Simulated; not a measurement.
Species: I II. Configuration: [Kr] 4d10 5s2 5p4.

All-electron calculation, Dirac Kohn-Sham, PBE, spin-unpolarised, spherical densities, finite nucleus; open shells are shared between the two j in proportion to 2j + 1; Fermi nuclear charge, rms radius 4.75 fm. Program: a radial shooting solver on a logarithmic mesh with Libxc functionals.

Energy parts (hartree):
| part | energy |
|---|---|
| total | -7118.38065 |
| kinetic | 7544.62991 |
| electron-nucleus | -17281.87154 |
| Hartree | 2800.15860 |
| exchange-correlation | -181.29761 |

Orbitals (lengths in bohr, moments of r in powers of bohr; <r^-3> diverges for s and p1/2; r(max) is where P^2 peaks):
| orbital | occ. | eigenvalue (hartree) | <r^4> | <r^-3> | r(max) | small-component weight |
|---|---|---|---|---|---|---|
| 1s1/2 | 2 | -1211.545 | 2.642e-06 | - | 0.01754 | 3.81e-02 |
| 2s1/2 | 2 | -187.4248 | 0.0004493 | - | 0.09925 | 8.15e-03 |
| 2p1/2 | 2 | -175.8764 | 0.0002869 | - | 0.07613 | 8.18e-03 |
| 2p3/2 | 4 | -164.8983 | 0.0003443 | 5230 | 0.08093 | 7.76e-03 |
| 3s1/2 | 2 | -38.11116 | 0.01933 | - | 0.2858 | 2.41e-03 |
| 3p1/2 | 2 | -33.33558 | 0.01844 | - | 0.2723 | 2.35e-03 |
| 3p3/2 | 4 | -31.26963 | 0.02123 | 1006 | 0.2829 | 2.24e-03 |
| 3d3/2 | 4 | -22.85521 | 0.01730 | 160.9 | 0.2300 | 2.12e-03 |
| 3d5/2 | 6 | -22.42080 | 0.01808 | 148.8 | 0.2330 | 2.09e-03 |
| 4s1/2 | 2 | -6.98119 | 0.5638 | - | 0.6809 | 6.89e-04 |
| 4p1/2 | 2 | -5.31464 | 0.7054 | - | 0.6988 | 6.27e-04 |
| 4p3/2 | 4 | -4.91237 | 0.8147 | 196.1 | 0.7231 | 5.92e-04 |
| 4d3/2 | 4 | -2.23368 | 1.641 | 23.89 | 0.7734 | 4.49e-04 |
| 4d5/2 | 6 | -2.17062 | 1.727 | 21.87 | 0.7820 | 4.40e-04 |
| 5s1/2 | 2 | -0.96376 | 26.33 | - | 1.692 | 1.21e-04 |
| 5p1/2 | 1.33333 | -0.59289 | 53.77 | - | 1.928 | 8.68e-05 |
| 5p3/2 | 2.66667 | -0.55093 | 63.50 | 20.28 | 2.007 | 8.00e-05 |
| 6s1/2 | 0 | -0.19129 | 1235 | - | 4.564 | 1.99e-05 |

The highest occupied level is 5p3/2 at -14.992 eV. For comparison, the ionisation energy in NIST's Atomic Spectra Database is 19.131 eV (measured). In exact Kohn-Sham theory the highest level is minus the ionisation energy, but local and semilocal functionals leave it too shallow, through self-interaction and a potential that decays too fast; potentials with the right tail come closer. Summed over all electrons, <r^2> = 50.39 bohr^2, which gives a Langevin (diamagnetic) susceptibility term of -39.9 x 10^-6 cm^3/mol. The electron density at the nucleus is 2.49e+05 e/bohr^3.

Beside tabulated values, note that spin-unpolarised runs miss the spin-polarisation part of the exchange energy of open shells.

The run behind this took 0.17 s of wall time on one thread (processor not recorded).
